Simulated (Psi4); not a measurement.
CClF₂, charge +1, singlet, geometry from GFN2-xTB (a state made from the parent by changing its charge); CCSD(T)/cc-pVDZ in Psi4 1.11.

Here is a job for Psi4.
```
memory 2 GB

molecule {
1 1
F    -1.13330522   -0.97686171    0.02942727
C    -0.35818438    0.02660437    0.00008232
F    -0.97656473    1.13357362   -0.02894239
Cl    1.24340799   -0.09235491   -0.00028575
}

set {
  basis cc-pvdz
  freeze_core true
  mp2_type conv
  scf_type pk
  puream true
  d_convergence 1e-8
}

energy('ccsd(t)')
print_variables()
```

What the program printed (banner, timings and long lists left out):

```
   => Loading Basis Set <=

    Name: CC-PVDZ
    Role: ORBITAL
    Keyword: BASIS

         ---------------------------------------------------------
                                   SCF
               by Justin Turney, Rob Parrish, Andy Simmonett
                          and Daniel G. A. Smith
                              RHF Reference
         ---------------------------------------------------------

  ==> Geometry <==

    Molecular point group: c1
    Full point group: C1

    Geometry (in Angstrom), charge = 1, multiplicity = 1:

       Center              X                  Y                   Z               Mass
    ------------   -----------------  -----------------  -----------------  -----------------
         F           -1.122691265190    -0.977650066674     0.029424828589    18.998403162730
         C           -0.347570425190     0.025816013326     0.000079878589    12.000000000000
         F           -0.965950775190     1.132785263326    -0.028944831411    18.998403162730
         CL           1.254021944810    -0.093143266674    -0.000288191411    34.968852682000

  Running in c1 symmetry.

  Rotational constants: A =      0.39596  B =      0.17128  C =      0.11956 [cm^-1]
  Rotational constants: A =  11870.43904  B =   5134.91012  C =   3584.38024 [MHz]
  Nuclear repulsion =  162.764718695105728

  Charge       = 1
  Multiplicity = 1
  Electrons    = 40
  Nalpha       = 20
  Nbeta        = 20

  ==> Algorithm <==

  SCF Algorithm Type is PK.
  DIIS enabled.
  MOM disabled.
  Fractional occupation disabled.
  Guess Type is SAD.
  Energy threshold   = 1.00e-08
  Density threshold  = 1.00e-08
  Integral threshold = 1.00e-12

  ==> Primary Basis <==

  Basis Set: CC-PVDZ
    Blend: CC-PVDZ
    Number of shells: 26
    Number of basis functions: 60
    Number of Cartesian functions: 64
    Spherical Harmonics?: true
    Max angular momentum: 2

  ==> Integral Setup <==

  Using in-core PK algorithm.
   Calculation information:
      Number of atoms:                   4
      Number of AO shells:              26
      Number of primitives:            116
      Number of atomic orbitals:        64
      Number of basis functions:        60

      Integral cutoff                 1.00e-12
      Number of threads:                 1

  Performing in-core PK
  Using 3350730 doubles for integral storage.
  We computed 61283 shell quartets total.
  Whereas there are 61776 unique shell quartets.

  ==> DiskJK: Disk-Based J/K Matrices <==

    J tasked:                  Yes
    K tasked:                  Yes
    wK tasked:                  No
    Schwarz Cutoff:          1E-12

  Minimum eigenvalue in the overlap matrix is 1.0308683676E-02.
  Reciprocal condition number of the overlap matrix is 2.9870950556E-03.
    Using symmetric orthogonalization.

  ==> Pre-Iterations <==

  SCF Guess: Superposition of Atomic Densities via on-the-fly atomic UHF (no occupation information).

   -------------------------
    Irrep   Nso     Nmo
   -------------------------
     A         60      60
   -------------------------
    Total      60      60
   -------------------------

  ==> Iterations <==

                        Total Energy        Delta E     RMS |[F,P]|

   @RHF iter SAD:  -696.16509531311090   -6.96165e+02   0.00000e+00
   @RHF iter   1:  -695.73576320646862    4.29332e-01   9.42410e-03 ADIIS/DIIS
   @RHF iter   2:  -695.82889264642608   -9.31294e-02   6.16085e-03 ADIIS/DIIS
   @RHF iter   3:  -695.88235178978061   -5.34591e-02   8.65239e-04 ADIIS/DIIS
   @RHF iter   4:  -695.88395240148827   -1.60061e-03   2.62496e-04 ADIIS/DIIS
   @RHF iter   5:  -695.88424263171146   -2.90230e-04   8.29239e-05 DIIS
   @RHF iter   6:  -695.88427325004932   -3.06183e-05   2.96338e-05 DIIS
   @RHF iter   7:  -695.88427751113636   -4.26109e-06   7.01341e-06 DIIS
   @RHF iter   8:  -695.88427789178297   -3.80647e-07   2.09587e-06 DIIS
   @RHF iter   9:  -695.88427792481798   -3.30350e-08   5.46984e-07 DIIS
[...]
  @RHF Final Energy:  -695.88427792690004
    Total Energy =                       -695.8842779269000403
[...]
     4        -0.646080452364495    3.470e-03    0.017292    0.073374    0.073374    0.147577
     5        -0.646013036665390    1.309e-03    0.017558    0.074812    0.074812    0.147995
     6        -0.646035690400399    4.125e-04    0.017632    0.075229    0.075229    0.148067
     7        -0.646023923915331    1.100e-04    0.017639    0.075282    0.075282    0.148067
     8        -0.646022138155209    4.818e-05    0.017640    0.075289    0.075289    0.148066
     9        -0.646024089754843    2.103e-05    0.017640    0.075290    0.075290    0.148069
    10        -0.646023093994598    7.602e-06    0.017639    0.075288    0.075288    0.148069
    11        -0.646023304242146    2.141e-06    0.017639    0.075287    0.075287    0.148069
    12        -0.646023269172649    6.118e-07    0.017639    0.075287    0.075287    0.148069
    13        -0.646023301314997    2.199e-07    0.017639    0.075287    0.075287    0.148069
    14        -0.646023301290851    7.445e-08    0.017639    0.075287    0.075287    0.148069

    Iterations converged.

    Largest TIA Amplitudes:
              6   0        -0.0693877200
             10   0         0.0242963614
              8   2         0.0176343150
              9   3         0.0160687631
              9   1        -0.0125818198
              6   5         0.0107202449
             10   5        -0.0101006285
              4   2        -0.0096880291
             11   2         0.0096177080
              5   3        -0.0087884583

    Largest TIjAb Amplitudes:
     10  10   0   0        -0.0519643844
      6   6   0   0        -0.0399315922
      9   9   1   1        -0.0355543885
      7   7   0   0        -0.0355138788
     11  11  13  13        -0.0349462527
     11  11  11  11        -0.0338589490
      9  10   1   0        -0.0314892929
     10   9   0   1        -0.0314892929
     10  10   9   9        -0.0292113073
     10  10  11  11        -0.0289729104

    SCF energy       (wfn)                    = -695.884277926900040
    Reference energy (file100)                = -695.884277926902200

    Opposite-spin MP2 correlation energy      =   -0.455946999620541
    Same-spin MP2 correlation energy          =   -0.176178560131572
    Singles MP2 correlation energy            =   -0.000000000000000
    MP2 correlation energy                    =   -0.632125559752113
      * MP2 total energy                      = -696.516403486654326

    Opposite-spin CCSD correlation energy     =   -0.487884113602046
    Same-spin CCSD correlation energy         =   -0.158139187688805
    Singles CCSD correlation energy           =    0.000000000000000
    CCSD correlation energy                   =   -0.646023301290851
      * CCSD total energy                     = -696.530301228193025

            **************************
            *                        *
            *        CCTRIPLES       *
            *                        *
            **************************

    Wave function   =    CCSD_T
    Reference wfn   =      RHF

    Nuclear Rep. energy (wfn)                =  162.764718695105728
    SCF energy          (wfn)                = -695.884277926900040
    Reference energy    (file100)            = -695.884277926902200
    CCSD energy         (file100)            =   -0.646023301290851
    Total CCSD energy   (file100)            = -696.530301228193025

    Number of ijk index combinations:              364
    Approx. words needed per explicit thread:          256000
    Number of threads for explicit ijk threading:    1

    MKL num_threads set to 1 for explicit threading.

    (T) energy                                =   -0.018374406900806
      * CCSD(T) total energy                  = -696.548675635093900

  Variable Map:
  ----------------------------------------------------------------------------
[...]
  Array Variable Map:
  ----------------------------------------------------------------------------
[...]
[...]
```
